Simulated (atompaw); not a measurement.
# Building the PAW (atompaw) potential for Dy (PBE, non-relativistic).

Input for atompaw 4.2.0.5:

```
Dy 66
GGA-PBE loggrid 2001 logderivrange -4 5 226
6 6 5 4 0 0
6 1 0
5 2 0
4 3 10
0 0 0
c
c
c
c
c
v
c
c
c
v
v
c
c
v
v
3
3.00 2.70 2.95 1.75
y
0.25
n
n
y
0.35
n
y
-0.2
n
custom rrkj gramschmidtortho sinc
bessel
3.00
2.85
1.90
3.00
3.00
3.00
1.05
1.05
PWSCFOUT
UPFDX 0.0125d0 UPFXMIN -7.d0 UPFZMESH 66.d0
END
```

Command:

```bash
atompaw < Dy.input > Dy.log
```

Output (summary file):

```
[... start of the log left out ...]
         rc =    3.0018924647753131
        irc =         1517
   rc_shape =    2.7114975976617850
    rc_vloc =    2.9614450979939253
    rc_core =    1.7566309710652610
   Vloc: truncated form - Vps(r)=A.sin(qr)/r for r<rc
   Projector type: RRKJ pseudization + Gram-Schmidt ortho.
   Sinc^2 compensation charge shape zeroed at   2.7115E+00

 Number of basis functions     8
 No.   n  nodes  l      Energy         Cp coeff         Occ
  1    6    5    0   -0.2567856E+00  0.1000000E+01  0.2000000E+01
  2  999    6    0    0.2500000E+00 -0.2460468E-01  0.0000000E+00
  3    5    3    1   -0.1797657E+01  0.1000000E+01  0.6000000E+01
  4    6    4    1   -0.9799992E-01  0.2366571E+00  0.0000000E+00
  5    5    2    2   -0.1377551E+00  0.1000000E+01  0.0000000E+00
  6  999    3    2    0.3500000E+00  0.1142200E-01  0.0000000E+00
  7    4    0    3   -0.5136058E+00  0.1000000E+01  0.1000000E+02
  8  999    1    3   -0.2000000E+00  0.1733023E-01  0.0000000E+00

 Eigenvalues of overlap operator (in the basis of projectors):
    1       -7.27201817E-03
    2        6.28573011E-02
    3        3.29887387E-01
    4        3.82019613E+00
    5        5.85287883E+00
    6        6.72189472E+00
    7        6.96206304E+00
    8        2.20972179E+01

The overlap operator has at least one negative eigenvalue!
It might be not positive definite...
Program is stopping.
This probably means that your projectors are too similar
or that your PAW basis is incomplete.
Advice: try to change your input parameters (f.i. : reference energies).
```

The run stopped because the overlap operator built from these waves and projectors is not positive definite.

The run took about 0.58 s on one core of a shared server CPU.
